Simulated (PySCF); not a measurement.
Ionisation energy along the 36-electron series

Calculated with PySCF 2.14 and a two-component X2C-1e Hamiltonian (Gaussian nucleus, no Breit or QED terms), each ion in its own even-tempered basis scaled to its charge; GMP2 freezes [Ne] and drops the highest virtual spinors. Values in eV. NIST values: (m) measured, (s) semi-empirical, (t) theoretical.

| ion | configuration | GHF (screened spin-orbit) | GMP2 (screened spin-orbit) | NIST |
| --- | --- | --- | --- | --- |
| Cm⁶⁰⁺ | [Kr] | 4070.9 | 4072.4 | 4078 ± 10 (t) |
| Cf⁶²⁺ | [Kr] | 4320.2 | 4321.6 | 4329 ± 15 (t) |

**Question.** Fill in the row of Bk⁶¹⁺.

**Answer.** configuration: [Kr]; GHF (screened spin-orbit): 4192.3; GMP2 (screened spin-orbit): 4193.7; NIST: 4202 ± 12 (t).
